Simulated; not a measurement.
The numbers below are computed, except where a source is named.
Ar II, 17 electrons, occupied as [Ne] 3s2 3p5 (the NIST ground configuration).

Code: a radial shooting solver on a logarithmic mesh with Libxc functionals. Model: scalar-relativistic Kohn-Sham, exchange-only B88, spin-polarised, spherical densities, finite nucleus; open shells are filled with parallel spins first; Fermi nuclear charge, rms radius 3.4274 fm.

Energy parts (eV):
part                  energy
total             -14371.517
kinetic            14463.299
electron-nucleus  -34107.374
Hartree             6086.235
exchange            -813.678

Orbitals (lengths in bohr, moments of r in powers of bohr; r(90%) holds 90 % of the orbital's charge):
orbital,occ.,eigenvalue (eV),r(90%),<r^2>,<r>,<1/r>
1s up,1,-3135.140,0.153,0.009887,0.08573,17.69
1s down,1,-3134.924,0.153,0.009886,0.08572,17.70
2s up,1,-309.7316,0.647,0.2037,0.4143,3.552
2s down,1,-309.5235,0.647,0.2036,0.4142,3.552
2p up,3,-242.8891,0.624,0.1764,0.3766,3.455
2p down,3,-242.6004,0.624,0.1762,0.3765,3.455
3s up,1,-36.1780,2.06,2.163,1.367,1.016
3s down,1,-34.8460,2.08,2.187,1.373,1.013
3p up,3,-21.6145,2.42,2.855,1.552,0.8799
3p down,2,-20.3861,2.46,2.933,1.570,0.8718

The highest occupied level is 3p down at -20.386 eV. The spin density at the nucleus is -0.0249 e/bohr^3 (1s -0.1691, 2s 0.0461, 3s 0.0981).

Run time: the calculation behind this took 0.13 s on one thread (processor not recorded).
